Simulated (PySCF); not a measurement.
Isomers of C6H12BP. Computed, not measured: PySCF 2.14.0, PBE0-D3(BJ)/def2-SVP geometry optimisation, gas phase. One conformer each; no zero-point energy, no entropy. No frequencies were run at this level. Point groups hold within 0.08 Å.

Question: Rank from lowest to highest electronic energy at this level (kcal/mol).
A. `[CH3:1][B:2]([CH3:3])[P:4]1[CH:5]=[CH:6][CH2:7][CH2:8]1` with C1–B2–P4–C5 43°, B2–P4–C5–C6 101°, C5–C6–C7–C8 19°, C6–C7–C8–P4 -23°, B2–P4–C8–C7 -89°
B. `[BH3-][P+]1(C)C=CCC=C1`
C. `[BH3-:1][P+:2]1([CH2:3][C:4]#[CH:5])[CH2:6][CH2:7][CH2:8]1` with B1–P2–C3–C4 179°, B1–P2–C6–C7 131°, P2–C6–C7–C8 -10°, C6–C7–C8–P2 10°, B1–P2–C8–C7 -132°
D. `[BH3-:1][P+:2]1([C:3]#[C:4][CH3:5])[CH2:6][CH2:7][CH2:8]1` with B1–P2–C6–C7 137°, P2–C6–C7–C8 -19°, C6–C7–C8–P2 19°, B1–P2–C8–C7 -137°

Answer: A (0.0), B (18.4), D (51.4), C (56.5).

As drawn, the highest has a four-membered ring, which the lowest lacks.

```tsv
SMILES	E (Eh)	E rel (kcal/mol)	dipole (D)	point group	A, B, C (MHz)
CB(C)P1C=CCC1	-601.33457	0.0	1.53	C1	2622, 1262, 1057
[BH3-][P+]1(C)C=CCC=C1	-601.30526	18.4	6.05	Cs	2696, 1352, 1239
[BH3-][P+]1(C#CC)CCC1	-601.25260	51.4	5.66	–	2483, 1079, 880.5
[BH3-][P+]1(CC#C)CCC1	-601.24452	56.5	4.78	–	2382, 1465, 1106
```

How do the relative energies change in single points at PBE0/pcSseg-1 (no added dispersion term) on the same geometries?

| SMILES | PBE0-D3(BJ)/def2-SVP (kcal/mol) | PBE0/pcSseg-1 (kcal/mol) | shift |
| --- | --- | --- | --- |
| CB(C)P1C=CCC1 | 0.0 | 0.0 | 0.0 |
| [BH3-][P+]1(C)C=CCC=C1 | 18.4 | 18.9 | +0.5 |
| [BH3-][P+]1(C#CC)CCC1 | 51.4 | 50.4 | -1.0 |
| [BH3-][P+]1(CC#C)CCC1 | 56.5 | 56.3 | -0.2 |

Each column counts from its own lowest isomer. The order is unchanged; the largest shift is 1.0 kcal/mol.

As an exercise, what shares would exp(−E/RT) give at 2000 K from these electronic energies alone (no entropy, no degeneracies)?

RT = 3.974 kcal/mol: CB(C)P1C=CCC1 99.0 %, [BH3-][P+]1(C)C=CCC=C1 1.0 %, [BH3-][P+]1(C#CC)CCC1 under 0.1 %, [BH3-][P+]1(CC#C)CCC1 under 0.1 %.

Wall-clock times with 20 atoms in the input: PBE0/pcSseg-1 NMR shielding (4 runs), 36 to 65 s each; PBE0-D3(BJ)/def2-SVP geometry optimisation (4 runs), 2.1 to 5.1 min each. They ran on one thread of various Arm Neoverse processors. The times give a sense of scale, and aren't a controlled comparison. The hosts were shared with other jobs.
